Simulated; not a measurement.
Program: an electronic-structure code.

Input:

```yaml
crystal:
  periodic: [false, false, false]
  atoms:
    - { symbol: O, position_ang: [-0.500014, 1.446577, 1.035044] }
    - { symbol: Ge, position_ang: [0.14491, 0.178467, 0.035513] }
    - { symbol: O, position_ang: [1.799114, 0.081423, 0.562061] }
    - { symbol: S, position_ang: [-0.963054, -1.723407, 0.242444] }
    - { symbol: Cl, position_ang: [0.066025, 0.733533, -2.046248] }
    - { symbol: H, position_ang: [-1.452693, 1.459296, 1.099875] }
    - { symbol: H, position_ang: [2.352149, -0.509668, 0.055442] }
    - { symbol: H, position_ang: [-1.354436, -1.723222, -1.040031] }
basis:
  gaussian: { orbitals: def2-SVP }
hamiltonian:
  xc: { name: BHLYP }
neb:
  order_check: false
  images: 5
  f_tol: 0.05
  max_iterations: 8
  initial_path: idpp
  final_atoms:
    - { symbol: H, position_ang: [-1.28095549, -1.91873204, -1.18403413] }
    - { symbol: H, position_ang: [2.23409733, -0.33903277, 0.20113646] }
    - { symbol: H, position_ang: [-0.47109381, 1.95205451, 1.27191528] }
    - { symbol: Cl, position_ang: [-0.03311574, 0.70764497, -2.06106653] }
    - { symbol: S, position_ang: [-0.91000992, -1.93324355, 0.10415563] }
    - { symbol: O, position_ang: [1.5745316, 0.19402749, 0.64080576] }
    - { symbol: Ge, position_ang: [-0.04859239, 0.0843956, 0.00218221] }
    - { symbol: O, position_ang: [-0.97286058, 1.19588479, 0.96900534] }
```

Command:

```bash
$ dft run input.yaml --threads 2 --pin off --max-ram 3072MiB --backend cpu --events-out ev --progress --plain --runs-dir out
```

Q: What does the program answer?

A: The program refused the input.

```
Error: 8 input errors — fix all and re-run
  1. invalid value for `neb.final_atoms`: atom 0 is H but atom 0 of crystal.atoms is O — the final endpoint must list the same atoms in the same order
  2. invalid value for `neb.final_atoms`: atom 1 is H but atom 1 of crystal.atoms is Ge — the final endpoint must list the same atoms in the same order
  3. invalid value for `neb.final_atoms`: atom 2 is H but atom 2 of crystal.atoms is O — the final endpoint must list the same atoms in the same order
  4. invalid value for `neb.final_atoms`: atom 3 is Cl but atom 3 of crystal.atoms is S — the final endpoint must list the same atoms in the same order
  5. invalid value for `neb.final_atoms`: atom 4 is S but atom 4 of crystal.atoms is Cl — the final endpoint must list the same atoms in the same order
  6. invalid value for `neb.final_atoms`: atom 5 is O but atom 5 of crystal.atoms is H — the final endpoint must list the same atoms in the same order
  7. invalid value for `neb.final_atoms`: atom 6 is Ge but atom 6 of crystal.atoms is H — the final endpoint must list the same atoms in the same order
  8. invalid value for `neb.final_atoms`: atom 7 is O but atom 7 of crystal.atoms is H — the final endpoint must list the same atoms in the same order
```

The BHLYP/def2-SVP path search behind this (8 atoms in its input) lasted 0.03 s of wall time on 2 threads of Arm Neoverse V2. The host was shared with other jobs. The program was a development build.
